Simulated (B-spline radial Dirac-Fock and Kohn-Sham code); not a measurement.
## Scattering functions of Es⁵⁵⁺

System: einsteinium as Es⁵⁵⁺ in the configuration [Kr] 4d8.

The run's input, task.json:

```json
{"items": [{
  "Z": 99,
  "q": 55,
  "cfg": [[1, 0, 2], [2, 0, 2], [2, 1, 6], [3, 0, 2], [3, 1, 6], [3, 2, 10], [4, 0, 2], [4, 1, 6], [4, 2, 8]],
  "A": 252,
  "rrms": 5.8505,
  "do": ["scatter"],
  "s": [0.0, 0.05, 0.1, 0.15, 0.2, 0.25, 0.3, 0.35, 0.4, 0.45, 0.5, 0.6, 0.7, 0.8, 0.9, 1.0, 1.1, 1.2, 1.4, 1.6, 1.8, 2.0, 2.5, 3.0, 3.5, 4.0, 5.0, 6.0],
  "pz": [0, 0.1, 0.14, 0.21, 0.3, 0.43, 0.63, 0.91, 1.3, 1.9, 2.7, 3.9, 5.7, 8.2, 12.0, 17.0, 25.0, 36.0, 52.0, 75.0, 110.0],
  "hv_scatter": [1000, 2000, 8047.8, 17479.3, 20000, 100000, 500000, 1000000]
}]}
```

Run with: `python xray_run.py task.json out`

Level of theory: relativistic Hartree-Fock (Dirac-Fock) wave functions, averaged over the configuration; a B-spline atomic structure program. f₀ is the Fourier transform of the spherical electron density, S the Waller-Hartree incoherent function, and s = sin θ/λ.

```tsv
s (Å⁻¹)	f₀	S
0	44.000	0.000
0.05	43.967	0.028
0.1	43.867	0.111
0.15	43.702	0.249
0.2	43.473	0.441
0.25	43.181	0.682
0.3	42.828	0.972
0.35	42.417	1.307
0.4	41.951	1.683
0.45	41.432	2.097
0.5	40.865	2.544
0.6	39.601	3.522
0.7	38.190	4.584
0.8	36.666	5.699
0.9	35.066	6.839
1	33.422	7.983
1.1	31.767	9.113
1.2	30.129	10.220
1.4	27.005	12.337
1.6	24.195	14.320
1.8	21.776	16.178
2	19.757	17.919
2.5	16.174	21.754
3	13.840	24.811
3.5	11.953	27.199
4	10.228	29.134
5	7.428	32.199
6	5.772	34.547
```

f₀ starts at the number of electrons, 44, and has fallen to half at s ≈ 1.78 Å⁻¹. The sum of ⟨r²⟩ over the electrons is 1.806 bohr².

Values without a named source are computed, but for edge energies of neutral atoms, which are taken from tables.
